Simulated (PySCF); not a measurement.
One of the candidates below gave these computed data.

* Rotational structure: rotational constants A, B, C: 6.449, 2.210, 1.816 GHz [PBE0-D3(BJ)/def2-SVP]
* UV, strongest line: among the 6 lowest singlet transitions: S3 at 8.19 eV (151 nm, f = 0.171) [TDDFT CAM-B3LYP/def2-SVPD]
* Polarisability: 57.6 au [CAM-B3LYP/def2-SVPD]
* Dipole: 0.37 D [CAM-B3LYP/def2-SVPD]
* UV, first state: lowest singlet excitation: 6.32 eV (196 nm, f = 0.000) [TDDFT CAM-B3LYP/def2-SVPD]

Electronic properties: PySCF, gas phase, density fitting. Levels stand in brackets. One conformer (not necessarily the lowest) at the PBE0-D3(BJ)/def2-SVP geometry, without solvent, vibrations or thermal averaging.

Problem. Which candidate is it?
A. `CCB(F)OC`
B. `COB(OC)OC`
C. `BO[C@H](C)CF`

Solution. C. It is `BO[C@H](C)CF`. Numbering: `[BH2:1][O:2][C@H:3]([CH3:4])[CH2:5][F:6]`. The optimised geometry has point group C1 and is an asymmetric top.

The others, at the same levels:
- `CCB(F)OC` fails: its computed lowest singlet excitation is 8.39 eV (148 nm, f = 0.012) (against 6.32 eV), static isotropic polarisability is 55.5 au (against 57.6 au) and rotational constant A is 5.385 GHz (against 6.449 GHz).
- `COB(OC)OC` fails: its computed lowest singlet excitation is 7.64 eV (162 nm, f = 0.000 summed over 2 states within 0.01 eV) (against 6.32 eV), static isotropic polarisability is 63.3 au (against 57.6 au) and rotational constant A is 2.673 GHz (against 6.449 GHz).

Each candidate is one conformer, not necessarily the lowest. The conformers computed, where there is a choice (atom-mapped SMILES and torsion angles):
- `[BH2:1][O:2][C@H:3]([CH3:4])[CH2:5][F:6]`: B1–O2–C3–C4 -115°, O2–C3–C5–F6 -179°
- `[CH3:1][CH2:2][B:3]([F:4])[O:5][CH3:6]`: C1–C2–B3–F4 -179°, C2–B3–O5–C6 180°
- `[CH3:1][O:2][B:3]([O:4][CH3:5])[O:6][CH3:7]`: C1–O2–B3–O4 179°, O2–B3–O4–C5 0°, O2–B3–O6–C7 179°

Wall times with 14 to 16 atoms in the input: TDDFT CAM-B3LYP/def2-SVPD (3 runs), 64 s to 3.9 min each; PBE0-D3(BJ)/def2-SVP geometry optimisation (3 runs), 38 s to 2.2 min each. They ran on one thread (processor not recorded). The times give a sense of scale, and aren't a controlled comparison.
